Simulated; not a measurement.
Reactions of FGaH7NSi2 (`F[SiH2][N]([SiH3])[GaH2]`).

Calculated with an electronic-structure code (gas phase, PBE0-D4/def2-TZVP geometries, no zero-point term in ΔE). CCSD(T)/CBS is the MP2 limit (def2-TZVPP, def2-QZVPP) plus CCSD(T) − MP2 in def2-TZVPP, frozen cores. This one scheme is used for every species, atoms too. DFT in def2-TZVPP. B3LYP here is the variant with VWN-RPA as its local correlation; programs differ in this. No spin–orbit coupling; open shells (•) take unrestricted orbitals. Spin–orbit coupling would lower the free atoms: a little for F, Si; clearly for Ga. For Ga outer-core shells are correlated without core-valence functions, so the limit isn't a true one: a few kJ/mol of doubt a bond, and 10 to 20 or more in all where bonds break to atoms. Scalar relativity is left out up to krypton. Each species was taken in one conformer, which may not be the lowest. Close contacts that the SMILES don't draw, and that count in the energies: Ga···O 2.24 Å in `O[SiH2][CH2][GaH2]`.

```csv
reaction,MP2/CBS(def2) (kJ/mol),r2SCAN-D4 (kJ/mol),CCSD/CBS(def2) (kJ/mol),B3LYP-D4 (kJ/mol),CCSD(T)/CBS(def2) (kJ/mol)
`F[SiH2][N]([SiH3])[GaH2]` → `N[SiH2][Ga]([F])[SiH3]`,165,130,151,132,149
`F[SiH2][N]([SiH3])[GaH2]` + `C[SiH2]O` → `O[SiH2][CH2][GaH2]` + `F[SiH2]N[SiH3]`,38,35,38,41,38
`F[SiH2][N]([SiH3])[GaH2]` + H₂S → `[SH][GaH2]` + `F[SiH2]N[SiH3]`,-37,-46,-39,-42,-37
`F[SiH2][N]([SiH3])[GaH2]` + H₂ → `[SiH3][N]([SiH3])[GaH2]` + H–F,138,140,133,136,133
`F[SiH2][N]([SiH3])[GaH2]` + `NB1CS1` → `[GaH2][NH]B1CS1` + `F[SiH2]N[SiH3]`,9,9,7,8,9
`F[SiH2][N]([SiH3])[GaH2]` + H–F → `[F][GaH2]` + `F[SiH2]N[SiH3]`,-23,-44,-31,-42,-27
`F[SiH2][N]([SiH3])[GaH2]` + `C#C[SiH3]` → `C#C[SiH2][GaH2]` + `F[SiH2]N[SiH3]`,61,44,51,45,54
`F[SiH2][N]([SiH3])[GaH2]` + `[CH3][AlH][Cl]` → `[CH3][Al]([Cl])[GaH2]` + `F[SiH2]N[SiH3]`,51,36,39,35,42
`F[SiH2][N]([SiH3])[GaH2]` → F• + Ga• + 7 H• + N• + 2 Si•,3840,3775,3765,3771,3809
`F[SiH2][N]([SiH3])[GaH2]` + `CN[SiH2][SiH3]` → `CN[SiH2][GaH2]` + `F[SiH2]N([SiH3])[SiH3]`,-2,0,-3,-4,-1
```

Largest T1 diagnostic: 0.014, for `[F][GaH2]`.

Wall times of runs on species here (2 to 13 atoms): PBE0-D4/def2-TZVPP single point (20 runs), 0.05 to 13 s each on 2 to 4 threads, plus one NVIDIA H100 GPU for 2 of the runs; PBE0-D4/def2-TZVP vibrational analysis (18 runs), 0.15 s to 3.6 min each on 2 to 4 threads, plus one NVIDIA H100 GPU for 5 of the runs. They ran on various AMD EPYC, Arm Neoverse and Intel Xeon processors (where recorded). Some hosts and some GPUs were shared, so the times are rough. The program was a development build.
